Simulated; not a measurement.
Values are calculated unless marked as measured or tabulated.
The gold ion Au3+, 76 electrons, occupied as [Kr] 4d10 4f14 5s1.75 5p6 5d8 6d0.25 (fractional occupations, a model configuration).

Level of theory: scalar-relativistic Kohn-Sham, PBEsol, spin-polarised, spherical densities, point nucleus; open shells are filled with parallel spins first (spin-orbit coupling, left out, can overturn this in heavy ions) (a radial shooting solver on a logarithmic mesh with Libxc functionals).

Energy parts (hartree):
part                       energy
total                 -19003.0599
kinetic                21266.3479
electron-nucleus      -47187.5178
Hartree                 7273.8257
exchange-correlation    -355.7156

Orbitals (lengths in bohr, moments of r in powers of bohr):
| orbital | occ. | eigenvalue (hartree) | <1/r> | <r^4> |
|---|---|---|---|---|
| 1s up | 1 | -2969.359 | 95.80 | 4.245e-07 |
| 1s down | 1 | -2969.357 | 95.80 | 4.245e-07 |
| 2s up | 1 | -525.1290 | 22.46 | 0.00006224 |
| 2s down | 1 | -525.1217 | 22.46 | 0.00006224 |
| 2p up | 3 | -454.1644 | 19.97 | 0.00005054 |
| 2p down | 3 | -454.1581 | 19.97 | 0.00005054 |
| 3s up | 1 | -125.0567 | 8.323 | 0.002252 |
| 3s down | 1 | -125.0528 | 8.323 | 0.002252 |
| 3p up | 3 | -104.4788 | 7.591 | 0.002476 |
| 3p down | 3 | -104.4747 | 7.591 | 0.002476 |
| 3d up | 5 | -82.50790 | 7.145 | 0.001903 |
| 3d down | 5 | -82.50211 | 7.145 | 0.001903 |
| 4s up | 1 | -28.28026 | 3.568 | 0.05050 |
| 4s down | 1 | -28.27212 | 3.568 | 0.05049 |
| 4p up | 3 | -21.53305 | 3.221 | 0.06761 |
| 4p down | 3 | -21.52493 | 3.221 | 0.06755 |
| 4d up | 5 | -13.43916 | 2.886 | 0.09362 |
| 4d down | 5 | -13.42947 | 2.887 | 0.09337 |
| 5s up | 1 | -5.44219 | 1.467 | 1.315 |
| 5s down | 0.75 | -5.39202 | 1.471 | 1.307 |
| 4f up | 7 | -4.45098 | 2.463 | 0.1853 |
| 4f down | 7 | -4.43756 | 2.466 | 0.1828 |
| 5p up | 3 | -3.63693 | 1.252 | 2.385 |
| 5p down | 3 | -3.57974 | 1.255 | 2.379 |
| 5d up | 5 | -1.59681 | 0.9192 | 8.757 |
| 5d down | 3 | -1.53749 | 0.9168 | 9.017 |
| 6s up | 0 | -1.28427 | 0.5726 | 45.11 |
| 6s down | 0 | -1.24379 | 0.5667 | 46.58 |
| 6p up | 0 | -0.91315 | 0.4624 | 103.3 |
| 6p down | 0 | -0.88059 | 0.4578 | 105.1 |
| 6d up | 0.25 | -0.52876 | 0.3162 | 473.2 |

The highest occupied level is 6d up at -14.388 eV. The configuration is held as typed, so some empty levels lie below it. The density falls to 0.001 e/bohr^3 at r = 3.48 bohr. Summed over all electrons, <r^2> = 41.22 bohr^2, which gives a Langevin (diamagnetic) susceptibility term of -32.6 x 10^-6 cm^3/mol. Spin moment in Bohr magnetons: 2.5.

The run behind this took 0.57 s on one thread (processor not recorded).
